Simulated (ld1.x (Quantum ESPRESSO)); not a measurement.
# An odd input for ld1.x (Quantum ESPRESSO) 7.5 (Pa)

Command:

```bash
ld1.x < Pa.in > Pa.out
```

Input:

```
&input
   title='Pa', zed=91., rel=2, dft='PBE', iswitch=3, xmin=-12.0,
   config='[Rn] 5f2 6d2 7s1 7p0', rel_dist='average',
   nld=7, rlderiv=3.05, eminld=-5.0, emaxld=5.0, deld=0.02
 /
 &inputp
   pseudotype=2, tm=.true., lloc=2,
   nlcc=.false.,
   file_pseudopw='Pa.UPF', file_wfcaegen='ae.wfc', file_wfcncgen='nc.wfc', file_beta='beta', file_chi='chi'
 /
4
6S  1  0   2.00   0.00  2.70  2.70  0.0
6P  2  1   6.00   0.00  2.60  2.60  0.0
5F  4  3   2.00   0.00  1.50  1.50  0.0
6D  3  2   2.00   0.00  2.80  2.80  0.0
 &test
   configts(1)='5f2 6s2 6p6 6d2 7s1 7p0'
 /
```

Output (end):

```
     Wfc 6P LC norm =  0.99978297 SC norm =  0.00021689 missing  0.00000014

     Wfc 6P LC norm =  0.99983352 SC norm =  0.00016540 missing  0.00000108

     Wfc 5F LC norm =  0.99974351 SC norm =  0.00025647 missing  0.00000002

     Wfc 5F LC norm =  0.99975913 SC norm =  0.00023916 missing  0.00000171

      Wfc   6S  rcut= 2.689  Using Troullier-Martins method

      Wfc   6P  rcut= 2.623  Using Troullier-Martins method

      Wfc   6P  rcut= 2.623  Using Troullier-Martins method

      Wfc   5F  rcut= 1.513  Using Troullier-Martins method

      Wfc   5F  rcut= 1.513  Using Troullier-Martins method

     ------------------- End of pseudopotential generation -------------------

 classical turning point too close to mesh           7           0          -1
 classical turning point too close to mesh           7           1           1
 classical turning point too close to mesh           7           1          -2
 state nlj           5           3   2.5000000000000000       not converged
 state nlj           5           3   3.5000000000000000       not converged
 state nlj           6           2   1.5000000000000000       not converged
 state nlj           6           2   2.5000000000000000       not converged
 classical turning point too close to mesh           7           1           1
 classical turning point too close to mesh           7           1          -2
     Computing logarithmic derivative in   3.06611

       Warning: n=1, l=0 expected 0 nodes, found 1
       Setting wfc to zero for this iteration
       (This warning will only be printed once per wavefunction)

       Warning: n=4, l=3 expected 0 nodes, found 1
       Setting wfc to zero for this iteration
       (This warning will only be printed once per wavefunction)

 %%%%%%%%%%%%%%%%%%%%%%%%%%%%%%%%%%%%%%%%%%%%%%%%%%%%%%%%%%%%%%%%%%%%%%%%%%%%%%
     Error in routine run_pseudo (1):
     Errors in PS-KS equation
 %%%%%%%%%%%%%%%%%%%%%%%%%%%%%%%%%%%%%%%%%%%%%%%%%%%%%%%%%%%%%%%%%%%%%%%%%%%%%%

     stopping ...
```

Question: This input was made by a single change from one that runs to its end. What was changed?

Answer: The change: mesh start xmin=-12.0. The program stops in the test that follows the generation: "run_pseudo: Errors in PS-KS equation".

Of two timed runs behind this (1 unconverged or failed), the shorter lasted 2.9 s of wall time and the longer 7.4 s, on one thread (processor not recorded).
